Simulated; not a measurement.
Reactions of CH4BClO (`OBCCl`).

Calculated with an electronic-structure code (gas phase, PBE0-D4/def2-TZVP geometries, no zero-point term in ΔE). CBS: MP2 limit from def2 TZ/QZ plus the TZ coupled-cluster correction, frozen cores. This one scheme is used for every species. Functionals use def2-TZVPP. B3LYP here is the variant with VWN-RPA as its local correlation; programs differ in this. def2 core potentials past Kr. For Ga, Sn, Te outer-core shells are correlated without core-valence functions, which leaves a few kJ/mol of doubt a bond. Scalar relativity is left out up to krypton. Each species was taken in one conformer, which may not be the lowest. Close contacts that the SMILES don't draw, and that count in the energies: Cl···B 2.18 Å in `[AlH2][BH]CCl`; Ga···O 2.21 Å in `OB[NH][GaH2]`.

```tsv
reaction	ωB97M-V (kcal/mol)	B3LYP-D4 (kcal/mol)	MP2/CBS(def2) (kcal/mol)	PBE-D4 (kcal/mol)	CCSD(T)/CBS(def2) (kcal/mol)
`OBCCl` + `[AlH3]` → `[AlH2][BH]CCl` + H₂O	44.7	45.1	42.5	40.1	42.2
`OBCCl` + `[NH2][GaH2]` → `OB[NH][GaH2]` + `CCl`	-20.0	-19.0	-20.0	-17.3	-19.6
`OBCCl` + H–F → `OBCF` + HCl	10.0	9.5	14.9	11.3	12.5
`OBCCl` + `[SiH3][TeH]` → `[SiH3][Te]CCl` + `BO`	17.4	16.0	13.3	16.5	15.1
`OBCCl` + `N#CO` → `N#COBO` + `CCl`	-25.7	-26.7	-26.4	-23.8	-26.1
`OBCCl` + H–F → `OBF` + `CCl`	-32.8	-33.5	-30.9	-30.7	-31.4
`OBCCl` + `[OH][SnH3]` → `OB[O][SnH3]` + `CCl`	-32.5	-33.0	-32.7	-30.3	-32.7
`OBCCl` + HCl → `ClCCl` + `BO`	22.3	21.5	21.8	21.8	22.2
`OBCCl` + H₂O → `OBCO` + HCl	9.6	9.5	12.4	10.2	11.0
```

Largest T1 diagnostic: 0.015, for `N#COBO`.

Wall times of runs on species here (2 to 9 atoms): PBE0-D4/def2-TZVPP single point (20 runs), 0.15 to 5 s each; B3LYP-D4/def2-TZVPP single point (20 runs), 0.25 to 7.5 s each; CCSD(T)/def2-TZVPP single point (20 runs), 0.25 s to 2.9 min each; PBE0-D4/def2-TZVP vibrational analysis (19 runs), 0.8 s to 2.7 min each. They ran on 2 to 4 threads of various AMD EPYC and Arm Neoverse processors (where recorded). Some hosts were shared with other jobs. The program was a development build.
